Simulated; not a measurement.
The numbers below are computed, except where a source is named.
Co6+, 21 electrons, occupied as [Ar] 3d3. Code: a radial shooting solver on a logarithmic mesh with Libxc functionals. Model: scalar-relativistic Kohn-Sham, PBEsol, spin-polarised, spherical densities, finite nucleus; open shells are filled with parallel spins first; Fermi nuclear charge, rms radius 3.7875 fm.

Local quantities along the radius. ELF = 1/(1 + alpha^2) is the electron localisation function; alpha = (tau - tau_W)/tau_unif compares the Pauli kinetic energy density with that of the uniform gas (summed over spins); 4 pi r^2 rho is in e/bohr; r v_xc is r times the local exchange-correlation potential of spin up (hartree bohr). tau is taken from the large components.

| r (bohr) | ELF | alpha | 4 pi r^2 rho | r v_xc |
|---|---|---|---|---|
| 0.002403 | 1.000 | 0.01687 | 0.9574 | -0.07744 |
| 0.003079 | 1.000 | 0.01732 | 1.501 | -0.09166 |
| 0.003977 | 1.000 | 0.01816 | 2.362 | -0.1103 |
| 0.005138 | 1.000 | 0.01952 | 3.665 | -0.1335 |
| 0.006637 | 1.000 | 0.02161 | 5.584 | -0.1622 |
| 0.008505 | 0.999 | 0.02469 | 8.211 | -0.1956 |
| 0.01099 | 0.999 | 0.02959 | 11.87 | -0.2364 |
| 0.01419 | 0.999 | 0.03754 | 16.50 | -0.2833 |
| 0.01833 | 0.997 | 0.05113 | 21.84 | -0.3349 |
| 0.02349 | 0.994 | 0.07512 | 27.00 | -0.3871 |
| 0.03035 | 0.985 | 0.1245 | 31.13 | -0.4386 |
| 0.0392 | 0.948 | 0.2335 | 32.72 | -0.4817 |
| 0.05063 | 0.807 | 0.4889 | 31.18 | -0.5102 |
| 0.06489 | 0.500 | 1.000 | 27.89 | -0.5236 |
| 0.08382 | 0.291 | 1.561 | 25.80 | -0.5391 |
| 0.1083 | 0.364 | 1.322 | 28.07 | -0.6118 |
| 0.1399 | 0.638 | 0.7531 | 33.76 | -0.7371 |
| 0.1792 | 0.806 | 0.4907 | 36.83 | -0.8365 |
| 0.2315 | 0.803 | 0.4952 | 31.85 | -0.8700 |
| 0.2991 | 0.492 | 1.017 | 21.02 | -0.8185 |
| 0.3863 | 0.169 | 2.216 | 13.90 | -0.7616 |
| 0.495 | 0.397 | 1.233 | 14.73 | -0.9238 |
| 0.6395 | 0.772 | 0.5435 | 16.90 | -1.069 |
| 0.826 | 0.816 | 0.4744 | 13.46 | -1.091 |
| 1.067 | 0.678 | 0.6899 | 6.688 | -0.9465 |
| 1.367 | 0.315 | 1.476 | 2.075 | -0.6721 |
| 1.766 | 0.043 | 4.738 | 0.3554 | -0.4612 |
| 2.282 | 0.002 | 21.77 | 0.03227 | -0.3337 |
| 2.947 | 0.000 | 152.4 | 0.001353 | -0.1466 |

On this mesh the ELF has minima near r = 0.084, 0.39 bohr, which separate the shells, and maxima near 0.20 (0.83), 0.73 (0.82).

Run time: the run behind this took 0.16 s of wall time on one thread (processor not recorded).
